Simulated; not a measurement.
Match the barriers

Saddle point of C2H10SeSi, singlet (C₂H₈Si (C[SiH2]C) + H₂Se → C₂H₈SeSi ([CH3][SiH]([CH3])[SeH]) + H₂; bonds formed: Si1–Se7, H2–H6; bonds broken: Si1–H2, H6–Se7), PBE0-D4/def2-TZVP structure:

Si1  (0.381, -0.099, -0.368)
H2  (1.885, 0.494, 0.300)
C3  (-0.367, -1.655, 0.322)
C4  (-0.552, 1.186, -1.331)
H5  (1.405, -0.620, -1.344)
H6  (1.312, 0.830, 0.900)
Se7  (-0.333, 1.274, 1.905)
H8  (-1.364, -1.468, 0.719)
H9  (0.254, -2.038, 1.135)
H10  (-0.397, -2.417, -0.463)
H11  (-0.036, 2.147, -1.266)
H12  (-0.591, 0.897, -2.385)
H13  (-1.560, 1.317, -0.936)
H14  (-0.037, 0.153, 2.809)
(Å)

Computed with an electronic-structure code (basis: def2-TZVPP, with def2-QZVPP for the basis limit); correlated methods freeze the cores. Filled d shells of the heavier atoms are correlated. The def2 sets are not built for correlating such inner shells, so the correlated values are less sure here. Extrapolation: Hartree–Fock as exp(−7.88 √X), correlation as X^−2.97. Four methods, as single points on the PBE0-D4 structures, gave these electronic barriers from the start structure: 30.43, 38.99, 47.27, 61.78 kcal/mol.

(1) The methods were, in alphabetical order, CCSD(T), HF, r2SCAN-D4, SPW92. Which gave which? (A judgement: the text doesn't fix the answer.)

T1 diagnostic: at most 0.011.

## Answers

(1) Computed: SPW92 30.43; r2SCAN-D4 38.99; CCSD(T) 47.27; HF 61.78 kcal/mol. For comparison, CCSD(T) at an estimated basis limit (MP2 extrapolated from triple and quadruple zeta, plus CCSD(T) − MP2 in triple zeta) gives 44.70 kcal/mol.

Labels in which every atom is bracketed show which atoms are joined, not bond orders.

For scale, one of the runs: CCSD(T)/def2-TZVPP, 292 basis functions, launched by `dft run in.yaml --threads 8 --pin off --events-out ev --progress --plain --max-ram 19148MiB`. The run took 46 s on 8 CPU threads of an Intel Xeon 6975P-C (shared host), with 10 GiB of host memory at its peak.
